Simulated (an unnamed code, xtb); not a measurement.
## Relative energy of two structures of CH3BFNa

We compare a, a singlet given by its coordinates, with b, `C[B](F)[Na]`, a singlet. Both are isolated molecules in the gas phase, relaxed with PBE0-D3(BJ)/def2-SVP.

a (Å):

| atom | x (Å) | y (Å) | z (Å) |
| --- | --- | --- | --- |
| C | 0.3072 | 0.9972 | 0.2048 |
| B | -1.0334 | 0.5251 | -0.1457 |
| F | -1.1399 | -0.6982 | -0.8732 |
| Na | 0.3554 | -1.3854 | 0.6452 |
| H | 1.1969 | 0.7292 | -0.3929 |
| H | -2.1137 | 0.9518 | 0.2091 |
| H | 0.4640 | 1.8825 | 0.8283 |

Close contacts (Å): C1–B2 1.46, C1–Na4 2.42, B2–F3 1.43, B2–Na4 2.49, F3–Na4 2.24, C1–H5 1.10, C1–H7 1.09, B2–H6 1.21.

b (Å):

```
atom    x (Å)    y (Å)    z (Å)
   C   0.6417   0.5559   0.8367
   B   0.9113   0.3325  -0.7044
   F   1.1871   1.4523  -1.3941
  Na   0.7709  -1.8732  -1.9436
   H   1.0116  -0.2741   1.4574
   H   1.0263   1.5180   1.2207
   H  -0.4595   0.5579   0.9553
```

Question: Estimate which is lower in electronic energy at CCSD(T)/def2-TZVP, and by roughly how much.

Answer: The CCSD(T)/def2-TZVP calculation puts structure a lower, by 1.209 eV.

How the difference moves with the method:

| level | geometry | E(b) − E(a) (eV) | departure from the last row (eV) | job, with rough time for the two |
| --- | --- | --- | --- | --- |
| GFN2-xTB | GFN2-xTB | +1.158 | −0.051 | optimisation |
| HF/STO-3G | GFN2-xTB | +2.126 | +0.917 | single point, 0.82 s |
| r2SCAN-D4/def2-SVP | GFN2-xTB | +1.277 | +0.068 | single point, 6.6 s |
| PBE0-D3(BJ)/def2-SVP | PBE0-D3(BJ)/def2-SVP | +1.154 | −0.055 | optimisation, 3.1 min |
| HF/def2-TZVP | PBE0-D3(BJ)/def2-SVP | +1.136 | −0.073 | part of the CCSD(T) run |
| MP2/def2-TZVP | PBE0-D3(BJ)/def2-SVP | +1.317 | +0.108 | part of the CCSD(T) run |
| CCSD(T)/def2-TZVP | PBE0-D3(BJ)/def2-SVP | +1.209 |  | single point, 2.3 min |

None of the levels shown reverses the order. The largest departure from CCSD(T)/def2-TZVP is that of HF/STO-3G, 0.917 eV.

With harmonic frequencies from PBE0-D3(BJ)/def2-SVP (ideal gas, rigid rotor, one conformer each, 298.15 K, 1 atm): the zero-point term adds +0.025 eV; ΔH is +1.255 and ΔG +1.179 eV.

The correlated steps freeze 4 core orbitals; the last core shell of Na is correlated, in a basis made for valence electrons. Programs: unnamed code, xtb 6.7.1; the last row on 1 thread of Intel(R) Xeon(R) Processor @ 2.50GHz (Skylake/Cascade Lake) on a shared host.
